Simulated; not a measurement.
Values are calculated unless marked as measured or tabulated.
Task: The mean radii <r> (bohr) of the occupied orbitals of an atom or ion are listed with their occupations. Code: a radial shooting solver on a logarithmic mesh with Libxc functionals. Model: non-relativistic Kohn-Sham, LB94 model potential, spin-polarised, spherical densities, point nucleus.

orbital  occ.      <r>
1s          2  0.01643
2s          2  0.06873
2p          6  0.05793
3s          2   0.1710
3p          6   0.1622
3d         10   0.1405
4s          2   0.3655
4p          6   0.3648
4d         10   0.3607
4f         14   0.3465
5s          2   0.7458
5p          6   0.7744
5d         10   0.8451

Name the element and its charge. Open shells, if any, are filled with parallel spins first.

Result: Z = 92, uranium, charge +14: U14+ in [Xe] 4f14 5d10. The 1s radius gives Z: for a bare nucleus <r> = 1.5/Z, 0.0163 bohr for Z = 92, and screening makes it slightly larger (0.01643 here). The occupations add up to 78, and the charge is Z minus that.

Cost: the run behind this took 0.22 s of wall time on one thread (processor not recorded).
